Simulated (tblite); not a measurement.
C9H11Al.
Bonds: C1–C2 (double), C2–Al3, Al3–C4, Al3–C5, C5–C6 (aromatic), C6–C7 (aromatic), C7–C8 (aromatic), C8–C9 (aromatic), C9–C10 (aromatic), C5–C10 (aromatic). Hydrogens: H11, H12 on C1; H13 on C2; H14, H15, H16 on C4; H17 on C6; H18 on C7; H19 on C8; H20 on C9; H21 on C10.

Computed with GFN2-xTB (tblite), gas phase: L-BFGS steps from a force-field or distance-geometry start until the largest atomic force falls under 0.01 eV/Å.

Step 0: E = -702.8571 eV
```
atom  x, y, z in Å  |  force x, y, z in eV/Å
C1      3.4740    1.1190   -0.2363   -0.732  -0.368   0.345
C2      2.6705    0.3710   -1.0013    0.163   0.248  -0.068
Al3     1.1607   -0.6565   -0.2703    0.255  -0.287   0.065
C4      1.5100   -2.4462    0.5131   -0.873  -0.126   0.166
C5     -0.6798    0.0541   -0.1749    1.033  -0.363  -0.037
C6     -1.2627    0.0846    1.0866   -0.281   0.071   0.368
C7     -2.5407    0.5634    1.2902   -0.162   0.067  -0.302
C8     -3.2388    1.0188    0.1766   -0.555   0.108   0.197
C9     -2.6661    0.9822   -1.0898   -0.292   0.155   0.101
C10    -1.3771    0.5019   -1.2809   -0.950   0.453  -0.039
H11     3.2505    1.1725    0.8279    0.323   0.202  -0.165
H12     4.3014    1.6835   -0.6144    0.316   0.163   0.005
H13     2.9298    0.3501   -2.0546    0.076   0.014  -0.324
H14     0.9326   -3.2500   -0.0294    0.796   0.494   0.541
H15     1.0788   -2.4115    1.5440    0.339  -0.252  -0.480
H16     2.5806   -2.6680    0.5932   -0.309  -0.293  -0.065
H17    -0.6890   -0.2676    1.9337    0.090  -0.082   0.080
H18    -2.9769    0.5710    2.2851    0.005   0.071  -0.223
H19    -4.2679    1.4017    0.3018    0.674  -0.222  -0.130
H20    -3.2646    1.3530   -1.9107    0.096  -0.039  -0.144
H21    -0.9340    0.4900   -2.2713   -0.012  -0.015   0.106
```

**Question.** Estimate the geometry and energy of step 1. (The exact step hangs on the optimiser's Hessian estimate; all steps are aligned on step 0, rigid shifts and turns removed.)

**Answer.** E = -702.9250 eV, largest force 0.582 eV/Å
```
atom  x, y, z in Å  |  force x, y, z in eV/Å
C1      3.4635    1.1138   -0.2314    0.124   0.208   0.072
C2      2.6728    0.3745   -1.0022   -0.184  -0.102  -0.334
Al3     1.1643   -0.6606   -0.2693    0.314  -0.232   0.003
C4      1.4975   -2.4480    0.5155   -0.179   0.071   0.087
C5     -0.6651    0.0489   -0.1755    0.033   0.027  -0.029
C6     -1.2668    0.0856    1.0918    0.211  -0.038  -0.189
C7     -2.5430    0.5644    1.2859   -0.222   0.072  -0.138
C8     -3.2468    1.0204    0.1794   -0.045  -0.044  -0.003
C9     -2.6703    0.9844   -1.0884   -0.486   0.209   0.174
C10    -1.3907    0.5083   -1.2814   -0.033   0.031   0.309
H11     3.2551    1.1754    0.8256    0.200   0.169   0.106
H12     4.3059    1.6858   -0.6143   -0.074  -0.090   0.182
H13     2.9309    0.3503   -2.0592    0.076   0.044  -0.203
H14     0.9440   -3.2430   -0.0217    0.476   0.144   0.302
H15     1.0836   -2.4151    1.5372    0.153  -0.239  -0.129
H16     2.5761   -2.6722    0.5923   -0.466  -0.211  -0.076
H17    -0.6877   -0.2688    1.9348    0.029  -0.058   0.108
H18    -2.9768    0.5720    2.2820   -0.012   0.070  -0.206
H19    -4.2582    1.3986    0.3000    0.179  -0.047  -0.048
H20    -3.2632    1.3525   -1.9128    0.037  -0.009  -0.156
H21    -0.9342    0.4898   -2.2698   -0.129   0.024   0.169
```

The energy changes by -0.0679 eV. The first-order estimate −F·Δx gives -0.1111 eV and the mean of the old and new forces, exact on a quadratic surface, -0.0678 eV. The step makes an angle of 0° with the force vector and moves no atom by more than 0.016 Å.

What follows is the cost of the whole relaxation. Hardware: Arm Neoverse V1, one thread, shared host with 32 logical CPUs at a one-minute load of 26. Cost: 2.1 s wall.
